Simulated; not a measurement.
Ionisation ladder of phosphorus, from P+ to P9+. Each ion is in the ground configuration listed by NIST, and IE = E(next ion) - E(this ion). Calculated with a radial shooting solver on a logarithmic mesh with Libxc functionals: non-relativistic Kohn-Sham, TPSS, spin-unpolarised, spherical densities, point nucleus; meta-GGA in the generalised Kohn-Sham scheme.

| species | configuration | E (hartree) | IE, Delta-SCF (eV) | -e(HOMO) (eV) | HOMO | <r> HOMO (bohr) | IE, NIST (eV) | kind | error (eV) |
|---|---|---|---|---|---|---|---|---|---|
| P+ | [Ne] 3s2 3p2 | -340.86094 | 19.168 | 14.251 | 3p | 2.13 | 19.769 | semi-emp. | -0.602 |
| P2+ | [Ne] 3s2 3p1 | -340.15655 | 29.702 | 24.273 | 3p | 1.97 | 30.203 | exp. | -0.501 |
| P3+ | [Ne] 3s2 | -339.06503 | 51.772 | 45.580 | 3s | 1.68 | 51.444 | exp. | +0.328 |
| P4+ | [Ne] 3s1 | -337.16244 | 64.347 | 57.945 | 3s | 1.61 | 65.025 | exp. | -0.678 |
| P5+ | [Ne] | -334.79772 | 222.28 | 200.37 | 2p | 0.479 | 220.43 | semi-emp. | +1.8 |
| P6+ | [He] 2s2 2p5 | -326.62916 | 268.01 | 244.67 | 2p | 0.460 | 263.6 | semi-emp. | +4.4 |
| P7+ | [He] 2s2 2p4 | -316.77993 | 316.50 | 291.81 | 2p | 0.442 | 309.6 | semi-emp. | +6.9 |
| P8+ | [He] 2s2 2p3 | -305.14874 | 367.57 | 341.62 | 2p | 0.426 | 372.3 | semi-emp. | -4.7 |
| P9+ | [He] 2s2 2p2 | -291.64086 | 420.95 | 393.90 | 2p | 0.412 | 424.4 | semi-emp. | -3.5 |

Reference values: NIST Atomic Spectra Database (exp. = measured, semi-emp. = semi-empirical, theory = theoretical value adopted there). The ionisation energy per charge of the ion left behind rises most, in proportion, at P5+ ([Ne]), from 12.869 to 37.046 eV. Against the entries that are not theoretical the mean signed error is -0.3 % and the largest -3.0 %. Spin polarisation and multiplet splitting are left out, so open shells lie too high by an amount that depends on their filling.

Beside tabulated values, note that spin-unpolarised runs miss the spin-polarisation part of the exchange energy of open shells.

Cost: 10 timed runs behind this took 0.04 to 4.3 s of wall time each (median 0.06 s), on one thread (processor not recorded).
